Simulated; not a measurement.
Saddle search on C$_{2}$H$_{8}$AlN, singlet by partitioned rational-function steps on PBE0-D4/def2-TZVP gradients, from this start:

Al1  (-0.139, -0.649, -0.279)
C2  (0.364, 0.741, 1.357)
N3  (0.005, -1.913, 0.835)
H4  (0.267, -0.540, 1.453)
C5  (-0.405, 0.333, -1.939)
H6  (-0.554, 1.349, 1.307)
H7  (1.155, 1.213, 0.747)
H8  (0.720, 0.803, 2.398)
H9  (-0.046, -2.914, 0.970)
H10  (-0.764, 1.360, -1.764)
H11  (-1.141, -0.182, -2.578)
H12  (0.538, 0.399, -2.508)
(Å)

```
step  energy less the last (meV)  largest force (eV/Å)  curvature followed (eV/Å²)
   1                        14.3                 0.291                      -12.51
   2                         5.0                 0.170                      -12.41
   3                         4.4                 0.216                      -12.37
   4                         3.8                 0.143                      -12.40
   5                         3.3                 0.174                      -12.38
   6                         3.2                 0.158                      -12.38
   7                         2.3                 0.114                      -12.38
   8                         2.0                 0.121                      -12.37
   9                         1.5                 0.079                      -12.37
  10                         1.2                 0.083                      -12.37
  11                         1.0                 0.090                      -12.37
  12                         1.3                 0.171                      -12.38
  13                         1.3                 0.201                      -12.39
  14                         0.4                 0.055                      -12.38
  15                         0.2                 0.022                      -12.38
  16                         0.0                 0.011                      -12.38
```

The search ended at:

```
12
angstrom
Al -0.1573 -0.6327 -0.2664
C 0.4249 0.7380 1.3401
N -0.0534 -1.8955 0.8440
H 0.2777 -0.5425 1.4437
C -0.4291 0.3296 -1.9326
H -0.4550 1.3830 1.2568
H 1.2527 1.1663 0.7650
H 0.7366 0.7793 2.3874
H -0.1502 -2.8871 0.9790
H -1.0431 1.2228 -1.7881
H -0.9284 -0.3103 -2.6650
H 0.5243 0.6489 -2.3638
```

The run behind this (12 atoms in its input) took 22 s (wall time) on 4 threads of Intel Xeon Platinum 8488C. Launch command: `dft run in.yaml --threads 4 --pin off --events-out ev --progress --plain --max-ram 9574MiB`. The host was shared, and the program was a development build.
